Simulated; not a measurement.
Al4N4⁺, relaxed as a doublet with UKS PBE-D4/def2-SVP, starting from the GFN1-xTB geometry. Force threshold 0.02 eV/Å.

The relaxation made no stability test and no search for a lower SCF solution. Another isomer (doublet) lies 0.49 eV lower at r2SCAN-D4/def2-TZVP; other spin states weren't run for this one.

Start:

```xyz
8

Al    0.957    2.190   -0.384
Al    1.386   -1.744   -0.690
Al   -1.373   -0.337   -1.123
Al   -1.204   -0.146    1.991
N     0.770    0.183   -1.013
N     0.167    0.005    0.160
N    -0.625    1.041    0.424
N    -0.078   -1.190    0.635
```

(1) Estimate the energy that the relaxation releases and the steps that it takes.

(2) Does the start keep its bonding and symmetry?

(3) Predict the relaxed structure.

Results:

(1) 140.0 kJ/mol, in 24 steps; 39 s on 4 threads of Intel Xeon 6975P-C on a shared host. No frequencies were taken in this run, so the end may be a saddle point.

(2) Bonds lost: Al1–N7, Al3–N5, Al3–N6 (atoms count from 1). Point group Cs at the start, C2 at the end, both within 0.05 Å.

(3) 
```
atom    x (Å)    y (Å)    z (Å)
 Al1   1.1212   1.8122  -1.5975
 Al2   1.9755  -1.5997  -0.0038
 Al3  -1.9054   1.4939  -1.1016
 Al4  -1.4045  -0.8079   1.9611
  N5   0.9635   0.0522  -0.7655
  N6   0.0466  -0.1958   0.1621
  N7  -1.0917   0.4633   0.3446
  N8   0.2948  -1.2182   1.0005
```
Bond lengths (bridged metal pairs left out): 6 × Al–N 1.95 to 2.08 Å; 3 × N–N 1.33 to 1.35 Å.
